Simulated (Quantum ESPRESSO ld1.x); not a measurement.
Question: Species: Md41+. Configuration: [Kr] 4d10 4f14. All-electron calculation, Dirac Kohn-Sham, relativistic LDA (MacDonald-Vosko exchange, VWN5 correlation), spin-unpolarised, spherical densities, point nucleus. Program: ld1.x of Quantum ESPRESSO 7.5. Some entries of the table are withheld. Estimate them.

| orbital | occ. | eigenvalue (hartree) | <r> (bohr) |
|---|---|---|---|
| 1s1/2 | 2 | -5384.7277 | 0.01183 |
| 2s1/2 | 2 | -1087.6366 | 0.04877 |
| 2p1/2 | 2 | -1053.1924 | 0.03897 |
| 2p3/2 | 4 | -830.1317 | 0.05044 |
| 3s1/2 | 2 | -321.4034 | 0.1274 |
| 3p1/2 | 2 | -305.9689 | 0.1190 |
| 3p3/2 | 4 | -252.9579 | 0.1394 |
| 3d3/2 | 4 | (1) | 0.1193 |
| 3d5/2 | 6 | (2) | 0.1252 |
| 4s1/2 | 2 | -122.6884 | 0.2717 |
| 4p1/2 | 2 | -115.5569 | 0.2682 |
| 4p3/2 | 4 | -100.5876 | 0.3048 |
| 4d3/2 | 4 | -89.6698 | 0.2959 |
| 4d5/2 | 6 | -86.9507 | 0.3059 |
| 4f5/2 | 6 | -72.6067 | 0.2837 |
| 4f7/2 | 8 | -71.8133 | 0.2882 |
| 5s1/2 | 0 | -62.4557 | 0.5057 |
| 5p1/2 | 0 | -59.2335 | (3) |
| 5p3/2 | 0 | -53.9064 | (4) |

Answer: 
(1) 3d3/2 eigenvalue (hartree): -229.9029
(2) 3d5/2 eigenvalue (hartree): -219.7092
(3) 5p1/2 <r> (bohr): 0.5114
(4) 5p3/2 <r> (bohr): 0.5615

Run time: the run behind this took 0.84 s (wall time) on one thread of Intel Xeon at 2.6 GHz. The host was shared with other jobs, which can slow a run.
